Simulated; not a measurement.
Th55+, configuration [Ar] 3d9.5 4s2 4p5 4d0.5 (fractional occupations, a model configuration).

Calculated with a radial shooting solver on a logarithmic mesh with Libxc functionals: Dirac Kohn-Sham, LDA (Slater exchange, Perdew-Wang correlation), spin-unpolarised, spherical densities, finite nucleus; open shells are shared between the two j in proportion to 2j + 1; Fermi nuclear charge, rms radius 5.7848 fm.

Energy parts (eV):
| part | energy |
|---|---|
| total | -655701.40 |
| kinetic | 805598.03 |
| electron-nucleus | -1570465.83 |
| Hartree | 117875.29 |
| exchange-correlation | -8708.90 |

Orbitals (lengths in bohr, moments of r in powers of bohr; r(max) is where P^2 peaks; r(90%) holds 90 % of the orbital's charge):
| orbital | occ. | eigenvalue (eV) | <1/r> | r(max) | r(90%) | <r^4> |
|---|---|---|---|---|---|---|
| 1s1/2 | 2 | -112708.1 | 117.7 | 0.008460 | 0.0261 | 2.209e-07 |
| 2s1/2 | 2 | -23406.05 | 29.67 | 0.05022 | 0.0923 | 0.00003009 |
| 2p1/2 | 2 | -22699.86 | 29.65 | 0.03600 | 0.0800 | 0.00001727 |
| 2p3/2 | 4 | -19262.59 | 22.24 | 0.04466 | 0.0931 | 0.00003137 |
| 3s1/2 | 2 | -8039.946 | 11.02 | 0.1405 | 0.221 | 0.001002 |
| 3p1/2 | 2 | -7726.362 | 10.94 | 0.1300 | 0.212 | 0.0008435 |
| 3p3/2 | 4 | -6907.276 | 8.981 | 0.1467 | 0.235 | 0.001275 |
| 3d3/2 | 3.8 | -6416.367 | 8.864 | 0.1126 | 0.209 | 0.0007892 |
| 3d5/2 | 5.7 | -6245.491 | 8.461 | 0.1170 | 0.216 | 0.0008883 |
| 4s1/2 | 2 | -3843.842 | 5.296 | 0.2965 | 0.424 | 0.01416 |
| 4p1/2 | 1.66667 | -3704.589 | 5.224 | 0.2904 | 0.421 | 0.01362 |
| 4p3/2 | 3.33333 | -3427.064 | 4.542 | 0.3165 | 0.454 | 0.01844 |
| 4d3/2 | 0.2 | -3214.382 | 4.428 | 0.2980 | 0.442 | 0.01625 |
| 4d5/2 | 0.3 | -3156.117 | 4.287 | 0.3049 | 0.451 | 0.01757 |

The highest occupied level is 4d5/2 at -3156.1 eV. The density falls to 0.001 e/bohr^3 at r = 0.82 bohr. The electron density at the nucleus is 5.201e+06 e/bohr^3.

Run time: the run behind this needed 0.13 s (wall time) on one thread (processor not recorded).
